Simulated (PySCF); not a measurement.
This PySCF input asks for the NMR shieldings of `C[C@@H]([SiH3])[NH][GeH3]`, C$_{2}$H$_{11}$GeNSi; the geometry comes from GFN2-xTB.

```python
import basis_set_exchange as bse
import numpy as np
from pyscf import gto, dft
from pyscf.prop import nmr

atoms = """
C    -0.691970   -1.421035   -0.230369
C    -0.334062    0.057691   -0.363366
Si   -1.873490    1.189874   -0.286356
N     0.617790    0.495903    0.651750
Ge    2.374702    0.069780    0.571046
H     0.212215   -2.031810   -0.272804
H    -1.357173   -1.728347   -1.034283
H    -1.186916   -1.609807    0.721410
H     0.169639    0.195343   -1.327938
H    -2.786821    0.831015   -1.373237
H    -1.448502    2.582383   -0.394964
H    -2.530463    0.965680    1.006089
H     0.206789    0.438080    1.574364
H     3.031776    0.852347    1.660006
H     2.753957   -1.384841    0.741615
H     2.834928    0.506687   -0.781990
"""
names = dict.fromkeys(["C", "Si", "N", "Ge", "H"], "pcSseg-1")
basis = {el: gto.basis.parse(bse.get_basis(n, elements=[el], fmt="nwchem")) for el, n in names.items()}
mol = gto.M(atom=atoms, basis=basis, charge=0, verbose=0)
mf = dft.RKS(mol, xc="PBE0")
mf.grids.level = 2
mf.grids.alignment = dft.numint.BLKSIZE   # the property module wants whole blocks of grid points
mf.conv_tol = 1e-9
mf.kernel()

calc = nmr.RKS(mf)   # GIAO
C = mf.mo_coeff
Co = C[:, mf.mo_occ > 0]
resp = mf.gen_response(singlet=True, hermi=2)
def vind(x):   # induced exchange potential for any number of trial vectors
    d = np.einsum("pi,xij,qj->xpq", C, 2 * x.reshape(-1, C.shape[1], Co.shape[1]), Co, optimize=True)
    return np.einsum("xpq,pi,qj->xij", resp(d - d.transpose(0, 2, 1)), C, Co, optimize=True).ravel()
mo1, _ = nmr.rhf.solve_mo1(calc, with_cphf=vind)
sigma = calc.kernel(mo1)
for i, s in enumerate(sigma):   # ppm
    w = np.linalg.eigvalsh((s + s.T) / 2)
    print("%2d %-2s iso %8.1f  s11 %8.1f  s22 %8.1f  s33 %8.1f" % (i, mol.atom_pure_symbol(i), w.mean(), *w))
```

Question: Give the expected output.

Answer: 
```
 0 C  iso    161.5  s11    143.8  s22    156.5  s33    184.3
 1 C  iso    144.3  s11    121.7  s22    136.7  s33    174.6
 2 Si iso    411.9  s11    370.9  s22    395.8  s33    469.1
 3 N  iso    235.3  s11    198.1  s22    226.7  s33    281.1
 4 Ge iso   1479.2  s11   1352.3  s22   1412.5  s33   1672.9
 5 H  iso     29.9  s11     25.0  s22     29.8  s33     34.9
 6 H  iso     30.5  s11     26.0  s22     27.8  s33     37.6
 7 H  iso     30.9  s11     27.9  s22     29.0  s33     35.7
 8 H  iso     29.2  s11     25.6  s22     29.0  s33     33.1
 9 H  iso     27.8  s11     24.1  s22     25.7  s33     33.6
10 H  iso     27.8  s11     24.3  s22     26.2  s33     33.0
11 H  iso     28.2  s11     25.2  s22     26.8  s33     32.5
12 H  iso     32.3  s11     22.6  s22     32.8  s33     41.5
13 H  iso     27.5  s11     20.6  s22     22.7  s33     39.2
14 H  iso     26.8  s11     19.4  s22     22.7  s33     38.3
15 H  iso     27.6  s11     20.9  s22     23.4  s33     38.5
```

These numbers come from an equivalent density-fitted implementation of the same equations, which agrees with the script to about 0.01 ppm for H and up to a few tenths of a ppm for heavy atoms, so last digits may differ.

Relativistic effects, spin–orbit coupling among them, are left out; they matter for Ge and for the light atoms bonded to it.

Size and cost of the density-fitted run: 171 basis functions, 48 s wall time on 1 thread of an Arm Neoverse N1, shared host; peak memory 0.77 GiB.
